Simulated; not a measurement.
At2+, configuration [Xe] 4f14 5d9 6s2 6p4 (not the ground configuration). Calculated with a radial shooting solver on a logarithmic mesh with Libxc functionals: Dirac Kohn-Sham, BLYP, spin-unpolarised, spherical densities, point nucleus; open shells fill j = l - 1/2 first.

Radial electron density D(r) = 4 pi r^2 rho(r):

| r (bohr) | D(r) (e/bohr) |
|---|---|
| 0.001459 | 25.68 |
| 0.001961 | 37.47 |
| 0.002658 | 53.56 |
| 0.003574 | 72.87 |
| 0.004844 | 94.61 |
| 0.006512 | 113.7 |
| 0.008826 | 125.5 |
| 0.01196 | 125.1 |
| 0.01608 | 116.1 |
| 0.02179 | 112.5 |
| 0.0293 | 128.4 |
| 0.03971 | 155.2 |
| 0.05339 | 157.8 |
| 0.07236 | 133.5 |
| 0.09729 | 134.2 |
| 0.1319 | 153.4 |
| 0.1787 | 118.8 |
| 0.2402 | 89.26 |
| 0.3256 | 105.2 |
| 0.4378 | 78.68 |
| 0.5933 | 38.93 |
| 0.7977 | 28.44 |
| 1.081 | 17.98 |
| 1.453 | 8.877 |
| 1.97 | 4.811 |
| 2.67 | 2.032 |
| 3.589 | 0.4653 |
| 4.864 | 0.04211 |
| 6.54 | 0.001251 |

D(r) has 4 maxima, at r = 0.0101, 0.0470, 0.131, 0.331 bohr, and minima at 0.0203, 0.0836, 0.236 bohr, inside which lie 2.05, 11.00, 30.11 electrons.

Time and hardware: the calculation behind this took 0.25 s of wall time on one thread of Arm Neoverse N1. The host was shared with other jobs, which can slow a run.
